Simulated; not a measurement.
Calculated with an electronic-structure code (gas phase, PBE0-D4/def2-TZVP geometries, no zero-point term in ΔE). CBS: MP2 limit from def2 TZ/QZ plus the TZ coupled-cluster correction, frozen cores. This one scheme is used for every species. DFT in def2-TZVPP. Each species was taken in one conformer, which may not be the lowest.

Consider the formal exchange of groups at a C–Si bond: `CC(C)[SiH](F)F` + `C=N` → `CC(C)C=N` + `F[SiH2]F`.

```json
{"level": "PBE-D4", "ΔE (kJ/mol)": "15.8", "difference from CCSD(T)/CBS": "2.2"}
{"level": "r2SCAN-D4", "ΔE (kJ/mol)": "14.5", "difference from CCSD(T)/CBS": "0.9"}
{"level": "PBE", "ΔE (kJ/mol)": "14.0", "difference from CCSD(T)/CBS": "0.4"}
{"level": "r2SCAN", "ΔE (kJ/mol)": "14.1", "difference from CCSD(T)/CBS": "0.5"}
{"level": "PBE0", "ΔE (kJ/mol)": "13.3", "difference from CCSD(T)/CBS": "-0.3"}
{"level": "MP2/def2-TZVPP", "ΔE (kJ/mol)": "10.1", "difference from CCSD(T)/CBS": "-3.5"}
{"level": "SCS-MP2/def2-TZVPP", "ΔE (kJ/mol)": "10.0", "difference from CCSD(T)/CBS": "-3.6"}
{"level": "HF/def2-QZVPP", "ΔE (kJ/mol)": "8.9", "difference from CCSD(T)/CBS": "-4.7"}
{"level": "SCS-MP2/def2-QZVPP", "ΔE (kJ/mol)": "10.4", "difference from CCSD(T)/CBS": "-3.2"}
{"level": "HF/CBS(def2)", "ΔE (kJ/mol)": "8.8", "difference from CCSD(T)/CBS": "-4.8"}
{"level": "CCSD(T)/CBS", "ΔE (kJ/mol)": "13.6", "difference from CCSD(T)/CBS": "0"}
```

Largest T1 diagnostic among the species: 0.012.

The D4 term adds +3.1 kJ/mol with B3LYP and +1.7 kJ/mol with PBE0; it sums over pairs of atoms, weighted by their polarisabilities, and B3LYP, whose exchange is more repulsive, gets the larger term.

B3LYP here is the variant with VWN-RPA as its local correlation; programs differ in this.

CCSD(T)/CBS has its own doubt, a few kJ/mol and more with outer-core shells, so smaller differences from it don't rank the levels.

Wall times of runs on species here (5 to 14 atoms): PBE0-D4/def2-TZVPP single point (4 runs), 0.6 to 12 s each on 2 to 4 threads, plus one NVIDIA H100 GPU for one of the runs; MP2/def2-QZVPP single point (2 runs), 12 to 35 s each on 2 to 4 threads, plus one NVIDIA H100 GPU for one of the runs. They ran on Arm Neoverse V1 or Arm Neoverse V2 (where recorded). Some hosts and some GPUs were shared, so the times are rough. The program was a development build.
